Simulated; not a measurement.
The astatine ion At26+, configuration [Kr] 4d10 4f13. All-electron calculation, scalar-relativistic Kohn-Sham, LB94 model potential, spin-polarised, spherical densities, finite nucleus; open shells are filled with parallel spins first (spin-orbit coupling, left out, can overturn this in heavy ions); Fermi nuclear charge, rms radius 5.5391 fm. Program: a radial shooting solver on a logarithmic mesh with Libxc functionals.

Radial electron density D(r) = 4 pi r^2 rho(r):

```
   r/bohr * D(r) (the largest magnitude, 161, reaches the edge; | marks zero)
 0.001395 |       *
 0.001787 |          *
 0.002272 |              *
 0.002911 |                  *
 0.003731 |                        *
 0.004743 |                              *
 0.006078 |                                   *
 0.007788 |                                       *
 0.009901 |                                        *
  0.01269 |                                       *
  0.01626 |                                    *
  0.02067 |                                   *
  0.02649 |                                       *
  0.03367 |                                               *
  0.04315 |                                                      *
  0.05529 |                                                     *
  0.07029 |                                              *
  0.09007 |                                           *
   0.1154 |                                                 *
   0.1467 |                                                  *
    0.188 |                                     *
    0.241 |                             *
   0.3063 |                                *
   0.3925 |                              *
    0.499 |                 *
   0.6395 |     *
   0.8195 |*
    1.042 *
    1.335 *
```

D(r) has 4 maxima, at r = 0.00990, 0.0475, 0.132, 0.337 bohr, and minima at 0.0195, 0.0845, 0.243 bohr, inside which lie 1.87, 10.99, 30.49 electrons.

The calculation behind this needed 0.21 s of wall time on one thread (processor not recorded).
